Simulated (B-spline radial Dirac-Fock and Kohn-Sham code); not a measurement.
Relativistic shifts of the levels of Ac³⁴⁺

System: Ac³⁴⁺, configuration [Kr] 4d10 4f9.

Both columns are ΔSCF binding energies of the configuration average from a radial atomic solver: non-relativistic Hartree-Fock with a point nucleus, and Dirac-Fock with a finite nucleus and the Coulomb interaction alone, averaged over the two j levels with weights 2j+1.

| shell | Hartree-Fock (eV) | Dirac-Fock (eV) | shift (eV) | shift (%) |
| --- | --- | --- | --- | --- |
| 1s | 95503.8 | 108617.5 | +13113.66 | +13.73 |
| 2s | 17532.4 | 21138.8 | +3606.44 | +20.57 |
| 2p | 16956.6 | 18203.7 | +1247.15 | +7.35 |
| 3s | 5261.9 | 6200.7 | +938.81 | +17.84 |
| 3p | 4984.7 | 5353.1 | +368.46 | +7.39 |
| 3d | 4474.3 | 4461.8 | -12.43 | -0.28 |
| 4s | 2093.0 | 2371.8 | +278.80 | +13.32 |
| 4p | 1964.2 | 2076.8 | +112.58 | +5.73 |
| 4d | 1727.4 | 1732.4 | +4.95 | +0.29 |
| 4f | 1418.2 | 1398.5 | -19.68 | -1.39 |

Relativity binds 1s, 2s, 2p, 3s, 3p, 4s, 4p, 4d more strongly, among those listed most of all 2s in relative terms, and 3d, 4f more weakly, because the contracted s and p shells screen the nucleus better.

Values without a named source are computed, but for edge energies of neutral atoms, which are taken from tables.
